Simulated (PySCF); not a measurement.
Two-component Hartree-Fock for Np⁷⁹⁺ (neptunium, charge +79)

Start: [Ne] 3s2 3p2; 3p1/2 filled at m_j = -1/2, +1/2. Calculated with PySCF 2.14 in an even-tempered Gaussian basis (17 s from 32 bohr⁻², ratio 2.4; 15 p from 42 bohr⁻², ratio 2.4; 4 d from 140 bohr⁻², ratio 2.6; 4 f from 210 bohr⁻², ratio 2.6): generalised Hartree-Fock with the X2C-1e Hamiltonian and a Gaussian nucleus; one run each with spin-orbit coupling (SO) switched off, then screened by Boettger's factors.

```json
{"spinor shell": "1s1/2", "electrons": "2", "ε, spin-free (eV)": "-127067.2", "ε, screened SO (eV)": "-126951.7", "weight of nominal j (screened SO)": "1.000", "rms radius, screened SO (bohr)": "0.0150"}
{"spinor shell": "2s1/2", "electrons": "2", "ε, spin-free (eV)": "-29875.3", "ε, screened SO (eV)": "-29829.5", "weight of nominal j (screened SO)": "1.000", "rms radius, screened SO (bohr)": "0.0601"}
{"spinor shell": "2p1/2", "electrons": "2", "ε, spin-free (eV)": "-26055.5", "ε, screened SO (eV)": "-29103.8", "weight of nominal j (screened SO)": "1.000", "rms radius, screened SO (bohr)": "0.0502"}
{"spinor shell": "2p3/2", "electrons": "4", "ε, spin-free (eV)": "-26055.5", "ε, screened SO (eV)": "-24949.5", "weight of nominal j (screened SO)": "1.000", "rms radius, screened SO (bohr)": "0.0595"}
{"spinor shell": "3s1/2", "electrons": "2", "ε, spin-free (eV)": "-12016.5", "ε, screened SO (eV)": "-11999.6", "weight of nominal j (screened SO)": "1.000", "rms radius, screened SO (bohr)": "0.146"}
{"spinor shell": "3p1/2", "electrons": "2", "ε, spin-free (eV)": "-10956.6", "ε, screened SO (eV)": "-11752.4", "weight of nominal j (screened SO)": "1.000", "rms radius, screened SO (bohr)": "0.137"}
```

```json
{"quantity": "E (hartree)", "spin-free": "-20275.09474", "screened SO": "-20405.31093"}
{"quantity": "M_J", "spin-free": "0", "screened SO": "0"}
{"quantity": "⟨J²⟩", "spin-free": "2.000", "screened SO": "0.000"}
{"quantity": "⟨L²⟩", "spin-free": "2.000", "screened SO": "1.383"}
{"quantity": "⟨S²⟩", "spin-free": "2.000", "screened SO": "1.383"}
```

Breit and QED terms are absent; they matter most for the inner s and p1/2 levels.

Densities and radii are taken from the X2C orbitals without a picture-change correction, which distorts them close to the nucleus.

Without spin-orbit coupling the j labels of p, d and f shells carry no meaning; the spin-free column gives the mean over the occupied spinors of each nl shell.

Time and hardware: of two timed runs behind this, the shorter needed 2.7 s of wall time and the longer 4.8 s, on one thread of Intel Xeon 6975P-C. The hosts were shared with other jobs. Work shared with other runs, such as the integrals, isn't counted.
